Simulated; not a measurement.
Reactions of `C=C([SeH])B[SiH3]`.

Computed with an electronic-structure code on PBE0-D4/def2-TZVP structures; ΔE is electronic, products minus reactants. CBS: MP2 limit from def2 TZ/QZ plus the TZ coupled-cluster correction, frozen cores. DFT in def2-TZVPP. def2 core potentials past Kr. For Hf, Se outer-core shells are correlated without core-valence functions, which leaves a few kJ/mol of doubt a bond. Scalar relativity is left out up to krypton. Each species was taken in one conformer, which may not be the lowest.

```tsv
reaction	ωB97X-V (eV)	PBE0-D4 (eV)	CCSD/CBS(def2) (eV)	CCSD(T)/CBS(def2) (eV)
`C=C([SeH])B[SiH3]` + `BO[SiH3]` → `BOB[SiH3]` + `C=C([SiH3])[SeH]`	-0.01	0.00	0.01	0.02
`C=C([SeH])B[SiH3]` + `NCF` → `NC[SeH]` + `C=C(F)B[SiH3]`	0.33	0.38	0.36	0.39
`C=C([SeH])B[SiH3]` + `COC(F)F` → `COC(F)[SeH]` + `C=C(F)B[SiH3]`	0.51	0.57	0.57	0.58
`C=C([SeH])B[SiH3]` + `[SiH3][SiH2]Cl` → `[SiH3]B[SiH2][SiH3]` + `C=C(Cl)[SeH]`	1.88	1.82	1.95	1.93
`C=C([SeH])B[SiH3]` + `[OH][Hf]([F])([Cl])[Cl]` → `[OH][Hf]([Cl])([Cl])[SeH]` + `C=C(F)B[SiH3]`	1.11	1.06	1.12	1.13
`C=C([SeH])B[SiH3]` + `BC([SiH3])Cl` → `BC([SiH3])B[SiH3]` + `C=C(Cl)[SeH]`	-0.24	-0.30	-0.20	-0.23
```

Largest T1 diagnostic: 0.015, for `[SiH3]B[SiH2][SiH3]`.

Wall times of runs on species here: PBE0-D4/def2-TZVP vibrational analysis (11 runs), 25 s to 4.6 min each. They ran on 2 to 4 threads of various AMD EPYC, Arm Neoverse and Intel Xeon processors (where recorded), plus one NVIDIA H100 GPU for one of the runs. Some shared hosts and GPUs; development build.
